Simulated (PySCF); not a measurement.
## `InChI=1S/C5H4FN3/c6-2-1-5-8-3-7-4-9-5/h1-4H/b2-1+`

Geometry:
```
atom   x (Å)   y (Å)   z (Å)
  F1   3.709  -0.423  -0.275
  C2   2.389  -0.447  -0.437
  C3   1.567   0.169   0.404
  C4   0.129   0.140   0.221
  N5  -0.382  -0.523  -0.821
  C6  -1.695  -0.500  -0.914
  N7  -2.517   0.113  -0.076
  C8  -1.915   0.741   0.921
  N9  -0.613   0.789   1.119
 H10   2.078  -1.008  -1.307
 H11   1.930   0.717   1.260
 H12  -2.141  -1.028  -1.748
 H13  -2.544   1.259   1.635
```

Theory: PySCF, quadratic response CAM-B3LYP/aug-cc-pVDZ first hyperpolarisability, Taylor convention, gas phase. Geometry: GFN2-xTB.

Give the tensor of the second harmonic β(−2ω;ω,ω) at 1064 nm in the axes of these coordinates.

In au, Taylor convention; rows are the first index (the induced dipole):
|  | xx | yy | zz | xy | xz | yz |
| --- | --- | --- | --- | --- | --- | --- |
| x | +772.2 | -3.9 | -22.2 | -52.8 | -5.0 | -18.3 |
| y | -61.5 | -10.5 | -3.8 | -2.8 | -16.0 | -4.2 |
| z | -17.9 | -4.6 | -18.6 | -15.2 | -19.7 | -3.8 |

Norm of βᵢ = ⅓ Σⱼ (βᵢⱼⱼ + βⱼᵢⱼ + βⱼⱼᵢ): 752.4 au, hyper-Rayleigh value 318.0 au.

Run time: the PySCF run behind this (13 atoms in its input) took 53 s of wall time on one thread of Arm Neoverse V2, with a peak memory of 0.98 GiB. The host was shared with other jobs, which can slow a run.
